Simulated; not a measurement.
The thorium ion Th12+, configuration [Xe] 4f14 5d10. Method: scalar-relativistic Kohn-Sham, LDA (Slater exchange, Perdew-Wang correlation), spin-unpolarised, spherical densities, finite nucleus; Fermi nuclear charge, rms radius 5.7848 fm; computed with a radial shooting solver on a logarithmic mesh with Libxc functionals.

Normalised radial functions P(r) = r R(r), r in bohr:

```
   r/bohr * 5s, o 6p (the largest magnitude, 1.46, reaches the edge; | marks zero, & curves that meet)
 0.001523                             o  *
 0.001745                             o   *
 0.002015                             o   *
 0.002327                             o   *
 0.002688                             o   *
 0.003104                             o    *
 0.003585                             o    *
  0.00414                             o    *
 0.004781                             |o   *
 0.005521                             |o   *
 0.006377                             |o   *
 0.007364                             |o   *
 0.008505                             |o  *
 0.009822                             | o *
  0.01134                             | o*
   0.0131                             | &
  0.01513                             |* o
  0.01733                            *|  o
  0.02002                          *  |  o
  0.02312                         *   |   o
   0.0267                       *     |   o
  0.03083                      *      |   o
  0.03561                     *       |   o
  0.04113                     *       |  o
   0.0475                      *      | o
  0.05485                         *   |o
  0.06335                            *o
  0.07316                           o |  *
  0.08449                         o   |      *
  0.09758                        o    |         *
   0.1127                        o    |          *
   0.1301                        o    |         *
   0.1503                          o  |    *
   0.1722                            *o
   0.1989                     *       |  o
   0.2297               *             |     o
   0.2652             *               |       o
   0.3063                *            |      o
   0.3538                       *     |   o
   0.4086                            o|   *
   0.4718                       o     |              *
   0.5449                   o         |                      *
   0.6293                  o          |                          *
   0.7268                    o        |                         *
   0.8394                          o  |                     *
   0.9694                             |   o           *
    1.119                             |         * o
    1.293                             |    *           o
    1.493                             | *                o
    1.711                             |*               o
    1.976                             *            o
    2.282                             *       o
    2.635                             *   o
    3.043                             * o
    3.514                             *o
    4.059                             &
    4.687                             &
```

5s: eigenvalue -449.66 eV, 4 radial nodes at r = 0.0160, 0.0657, 0.170, 0.387 bohr, <r> = 0.693 bohr, 90 % of the charge inside 0.977 bohr. 6p (empty): eigenvalue -162.98 eV, 4 radial nodes at r = 0.0612, 0.174, 0.401, 0.898 bohr, <r> = 1.53 bohr, 90 % of the charge inside 2.12 bohr.

Timing: the run behind this took 0.14 s of wall time on one thread of Arm Neoverse V2. The host was shared with other jobs.
